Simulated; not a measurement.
Starting geometry of a relaxation: LiO4, start arrangement: trigonal bipyramid, atoms in the order O-O-O-Li-O.

```xyz
5

O      0.8837     0.0000     0.0000
O     -0.4418     0.7653     0.0000
O     -0.4418    -0.7653     0.0000
Li     0.0000     0.0000     1.2551
O      0.0000     0.0000    -1.2551
```
Charge 0, spin multiplicity 2.

Method: B3LYP (VWN5)-D3(BJ)/def2-TZVP, unrestricted as run.

After 14 energy evaluations the energy has fallen by 285.4 kcal/mol and the atoms rearrange to a network that is three-dimensional, 7 bonds (1 Li with 4 neighbours, 3 O with 2 neighbours, 1 O with 4 neighbours). Against the start: No longer counted as bonds: O1–O2 (1.53 → 2.21 Å), O1–O3 (1.53 → 2.21 Å), O2–O3 (1.53 → 2.24 Å). Newly counted as bonds: Li4–O5 (2.51 → 2.06 Å). The end point (Cs): first-order saddle, 237i cm⁻¹. The lowest imaginary mode moves mainly O1, Li4, O5, O2, O3.
Displaced along the imaginary mode, the structure relaxes by a further 2.28 kcal/mol and now the bonds are those of the previous point: three-dimensional, 7 bonds (1 Li with 4 neighbours, 3 O with 2 neighbours, 1 O with 4 neighbours) (now against before: O–O 1.36/1.47 against 1.42 Å; Li–O 1.89/1.98/2.07 against 1.93/1.95/2.06 Å; sorted bond angles differing by up to 15°; O–Li–O–O torsions 30/32/49° against 36/38°). The end point (Cs): minimum.

Final geometry:
```xyz
5

O      1.2584    -0.1371    -0.1799
O     -0.6593     1.1587    -0.1707
O     -0.4971    -1.1500    -0.1487
Li    -0.0408     0.1313     1.2861
O     -0.0611     0.1032    -0.7869
```

Another start of this set ends 73.4 kcal/mol lower at this level (planar, 6 bonds (1 Li with 4 neighbours, 4 O with 2 neighbours); C2v), in a broken-symmetry solution with <S²> = 1.77 rather than a pure doublet. At the saddle and at the final geometry above, <S²> = 0.76. The multiplicity was held at 2; other spin states were not compared, and one may lie lower. Bonds are judged by distance (1.2 times the sum of covalent radii, 1.32 for bridging hydrogen, 1.5 where pieces are held stiffly; atoms across a flat four-ring of two O, N, S or halogen bridges, and doubly bridged s-block atoms, are not joined).
